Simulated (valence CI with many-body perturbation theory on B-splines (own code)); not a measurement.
Results of a calculation; reference values are marked as such.
## Sensitivity of CI+MBPT for Mt⁹⁵⁺

Method: valence CI with perturbative core correlation (CI+MBPT): four valence electrons over a frozen Dirac-Fock core [Ne], radial functions for each j: 6 s, 6 p, 5 d, 3 f, 1 g, with the one-electron correlation potential Σ1, the two-electron term Σ2, the three-electron term Σ3, Breit, model QED; selected CI, second order for the rest, scaled by the run's own slope (own B-spline code, finite nucleus).

The last digits are not significant, and no measured levels were compared; by estimate large intervals hold to a few tenths of a per cent, small ones and those within an open d or f shell to about a per cent.

The reference run has the lowest level (3s^2 3p1/2^2) J=0 and an ionisation energy of 17916.2 eV. Its largest variational space holds 9999 state functions.

Levels are named by their leading jj configuration (3d3/2^4 stands for four electrons in 3d with j = 3/2), which in mixed levels can hold well under half, so a name can repeat and another be missing.

| Level | Reference (× 10³ cm⁻¹) | Shift (cm⁻¹) |
| --- | --- | --- |
| (3s^2 3p1/2 3p3/2) J=1 | 20591 | +10 |
| (3s^2 3p1/2 3p3/2) J=2 | 20693 | +10 |
| (3s 3p1/2^2 3p3/2) J=2 | 23192 | -8.9 |
| (3s 3p1/2^2 3p3/2) J=1 | 23462 | -40 |
| (3s^2 3p1/2 3d3/2) J=2 | 23497 | -112 |
| (3s^2 3p1/2 3d3/2) J=1 | 24236 | -81 |
| (3s 3p1/2^2 3d3/2) J=1 | 26171 | -131 |
| (3s 3p1/2^2 3d3/2) J=2 | 26280 | -131 |
| (3s^2 3p1/2 3d5/2) J=2 | 27654 | -83 |
| (3s^2 3p1/2 3d5/2) J=3 | 27693 | -83 |
| (3s 3p1/2^2 3d5/2) J=3 | 30267 | -98 |
| (3s 3p1/2^2 3d5/2) J=2 | 30472 | -98 |

The ionisation energy moves by +0.0039 eV.

(1) Which of these changes was made?
A. size limit of the variational space 10000 → 3000; second order for the rest on → off; lowest core n in screening and Σ2 1 → 2
B. Davidson tolerance 2e-05 → 0.03
C. highest l in the core sums 6 → 5

Answers

(1) C. highest l in the core sums 6 → 5.

Cost: 4 timed runs behind this needed 6.3 to 10 s of wall time each, on one thread of Arm Neoverse V2. The hosts were shared with other jobs, which can slow a run.
